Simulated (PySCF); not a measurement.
# Rn⁷⁵⁺: ionisation energy

Rn⁷⁵⁺ [Ne] 3s1 (2S) → Rn⁷⁶⁺ [Ne] (1S), as a difference of total energies. Calculation: PySCF 2.14, in an uncontracted even-tempered set (17 s from 25 bohr⁻², ratio 2.5; 12 p from 33 bohr⁻², ratio 2.5; 4 d from 120 bohr⁻², ratio 2.7; 4 f from 180 bohr⁻², ratio 2.7); scalar relativity by spin-free X2C-1e. Correlated levels: outer shells: 1s2 frozen; virtual orbitals above 40 to 60 times the deepest correlated orbital energy dropped. The calculations carry no spin-orbit coupling.

| method | ionisation energy (eV) |
| --- | --- |
| UHF | 10296.5 |
| MP2 (outer shells) | 10297.4 |
| SCS-MP2 (outer shells) | 10297.2 |
| CCSD (outer shells) | 10297.4 |
| CCSD(T) (outer shells) | 10297.4 |

Breit and QED terms and the two-electron picture change are absent.

For comparison: 10290 ± 100 eV (theoretical estimate listed by NIST; NIST Atomic Spectra Database, ionization energies).
